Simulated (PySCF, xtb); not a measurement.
C₃H₈OSi₂, SMILES O(C)[Si@H]1[SiH2]C=C1.

Geometry optimised at B3LYP-D3(BJ)/def2-SVP. The structure was generated by enumeration; whether it is a known compound was not checked. One conformer was computed; it need not be the lowest.

Method: C-PCM-B3LYP/def2-SVP run with PySCF.

The values are the electrostatic part of the solvation free energy, E(continuum) − E(gas) at the gas-phase geometry, in a cavity of scaled van der Waals radii (PySCF's table); cavitation and dispersion terms are not included. In vacuum the orbital gap is 6.42 eV. The dipole moment in vacuum is 1.26 D.

Computed values in water (ε = 78.36), dichloromethane (ε = 8.93), methanol (ε = 32.61):
| solvent | ε | ΔG(elec) (kcal/mol) | dipole (D) | gap (eV) |
|---|---|---|---|---|
| water | 78.36 | -2.2 | 1.65 | 6.43 |
| dichloromethane | 8.93 | -1.9 | 1.60 | 6.43 |
| methanol | 32.61 | -2.1 | 1.64 | 6.43 |

For comparison, GFN2-xTB/ALPB(water) (xtb, at the GFN2-xTB geometry, all terms of that model) gives 0.1 kcal/mol.
